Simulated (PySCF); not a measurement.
## Finite-field polarisability of In⁻ (indium, charge -1)

[Kr] 4d10 5s2 5p2, high-spin 3P determinant. Computed with PySCF 2.14 in aug-cc-pwCVDZ-PP with ECP28MDF (6s5p4d1f, 48 functions), with scalar relativity through the core potential. Frozen: 4s2 4p6 4d10. Energy changes in a uniform field (μhartree):

```tsv
axis	F (au)	HF	MP2	CCSD	CCSD(T)
x	0.0012	-94.396	-88.312	-89.316	-89.253
x	0.0024	-377.475	-353.190	-357.169	-356.914
y	0.00073	-99.370	-92.246	-94.588	-94.549
y	0.00146	-398.720	-369.204	-378.700	-378.429
z	0.00073	-99.370	-92.246	-94.588	-94.549
z	0.00146	-398.720	-369.204	-378.700	-378.429
```

(1) Derive α along x at CCSD(T) from the two fields.

(2) And the mean polarisability at each level?

The polarisability of an anion needs two sets of diffuse s and p functions; this basis lacks them, so these values show the method and not the converged property.

A double-zeta set is small for polarisabilities.

## Answers

(1) With ΔE = −αF²/2 − γF⁴/24, α = −(16 ΔE(F) − ΔE(2F))/(6F²) = 124.0 bohr³.

(2) HF 292.1, MP2 271.6, CCSD 277.9, CCSD(T) 277.8 bohr³.
